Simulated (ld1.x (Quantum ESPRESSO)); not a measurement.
## Scattering properties, ultrasoft potential for oxygen

| Quantity | Value |
| --- | --- |
| Element | O |
| Generator | ld1.x (Quantum ESPRESSO) 7.5 |
| Type | ultrasoft |
| Functional | PBEsol |
| Relativity | scalar-relativistic |
| Frozen core | [He] |
| Valence charge | 6 |
| Reference configuration | 2s2 2p4 |
| Partial waves | 2s (bound): rcut 0.55, rcutus 0.70 bohr; 2s channel at -1.4 Ry: rcut 0.55, rcutus 0.70 bohr; 2p (bound): rcut 1.35, rcutus 1.80 bohr; 2p channel at 1.1 Ry: rcut 1.35, rcutus 1.80 bohr |
| Local potential | all-electron potential smoothed inside 0.60 bohr (lloc = -1) |
| Core correction | a·sin(br)/r model core, default radius (core density twice the valence density) |
| Augmentation charge | PSQ, inside the norm-conserving radii |

The phase is arctan(r·u′/u) with u = r·R(r), unwrapped; energies in Ry, scanned from -4 to 5 Ry. A pole is an energy at which the radial function vanishes at the test radius. The pseudo phase is shifted by a multiple of π to meet the all-electron one at the reference energy, and phase errors are pseudo minus all-electron; the curves can meet again beyond the range given. Levels narrower than the energy grid can be missing from the lists of poles.

Task: For each channel, where are the poles, and over which energies does the pseudopotential scatter like the atom?

Result:

| channel | radius (bohr) | reference energy (Ry) | poles, all-electron | poles, pseudo | unbroken range about the reference energy with phases within 0.05 rad | phase error 1 Ry above the reference energy (rad) |
| --- | --- | --- | --- | --- | --- | --- |
| s | 1.94 | -1.75 | -1.19 | -1.19 | below 2.6 | -0.000 |
| p | 1.94 | -0.66 | -0.03 | -0.12, 0.80 | -0.9 to 0.3 | -0.052 |

The ghost test of this file was not conclusive. Its overlap operator is not positive definite in a basis up to 400 Ry (lowest eigenvalue p -1.27), so the file is unfit for use: the generalised eigenproblem breaks down once the basis is large enough, and its test numbers describe a broken file.

Phases in the p channel:

| E (Ry) | all-electron | pseudo |
| --- | --- | --- |
| -4.00 | 1.299 | 1.150 |
| -3.52 | 1.276 | 1.135 |
| -3.04 | 1.246 | 1.110 |
| -2.56 | 1.203 | 1.070 |
| -2.08 | 1.133 | 0.999 |
| -1.60 | 0.991 | 0.850 |
| -1.12 | 0.519 | 0.381 |
| -0.64 | -0.988 | -0.988 |
| -0.16 | -1.514 | -1.550 |
| 0.32 | -1.681 | -1.732 |
| 0.80 | -1.780 | -4.776 |
| 1.28 | -1.868 | -5.005 |
| 1.76 | -1.970 | -5.066 |
| 2.24 | -2.112 | -5.122 |
| 2.72 | -2.353 | -5.181 |
| 3.20 | -2.808 | -5.247 |
| 3.68 | -3.485 | -5.325 |
| 4.16 | -3.994 | -5.421 |
| 4.64 | -4.260 | -5.541 |

The calculation behind this took 0.84 s on one thread (processor not recorded).
